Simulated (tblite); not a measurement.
Task: Give a GFN2-xTB geometry of InChI=1S/C5H11NOSi2/c8-4-9-3-5-6-1-2-7-5/h1-2H,3-4,9H2,8H3.

Result: 
```
atom  x, y, z in Å
Si1   -2.4681    1.4773   -0.6128
C2    -1.7349    0.3298    0.7182
Si3   -1.1265   -1.3546    0.1080
C4     0.3557   -1.0755   -1.0793
C5     1.4455   -0.4330   -0.3378
N6     1.5634    0.8313   -0.0655
C7     2.6894    0.9303    0.7037
C8     3.2124   -0.3082    0.8716
O9     2.4191   -1.1868    0.2089
H10   -1.4589    1.8413   -1.6046
H11   -2.9830    2.6880    0.0354
H12   -3.5834    0.7913   -1.2754
H13   -2.4775    0.1789    1.5011
H14   -0.8977    0.8515    1.1824
H15   -0.6663   -2.1996    1.2201
H16   -2.1481   -2.0811   -0.6552
H17    0.0489   -0.4306   -1.8983
H18    0.7060   -2.0226   -1.4818
H19    3.0302    1.8750    1.0732
H20    4.0687   -0.6920    1.3851
```

Orientation and origin are arbitrary. Atoms count from 1 in this order. O9 (furan-type oxygen) is bent (angle 105.0°). The C–N distances run from 1.299 Å (C5–N6, aromatic) to 1.367 Å (N6–C7, aromatic), a spread of 0.068 Å. The 3 C–Si bonds span 1.892 Å (C2–Si3, drawn single) to 1.919 Å (Si3–C4, drawn single), a spread of 0.027 Å. Si3 (SiH2 silicon) is tetrahedral (angles from 106.7° to 112.6°).

Bonds between heavy atoms (Å): Si1–C2 1.904, C2–Si3 1.892, Si3–C4 1.919, C4–C5 1.466, C5–N6 1.299, N6–C7 1.367, C7–C8 1.355, C8–O9 1.357, C5–O9 1.347.

Computed geometry: GFN2-xTB, gas phase.

Point group: C1 (no symmetry element, even within 0.4 Å). Its lowest GFN2-xTB frequency is 12i cm⁻¹, too small to tell a flat minimum from a shallow saddle. One conformer, not necessarily the lowest (Si1–C2–Si3–C4 65°, C2–Si3–C4–C5 62°, Si3–C4–C5–N6 -81°). 3 starts were optimised and ended at 0.00, 0.51 and 0.55 kcal/mol (GFN2-xTB); the lowest of these is shown.

Wall-clock times with 20 atoms in the input: GFN2-xTB geometry optimisation, 0.5 s; GFN2-xTB harmonic vibrations run, 0.69 s. They ran on one thread of AMD EPYC 9B45. Each time covers all that its run computed. The hosts were shared with other jobs.
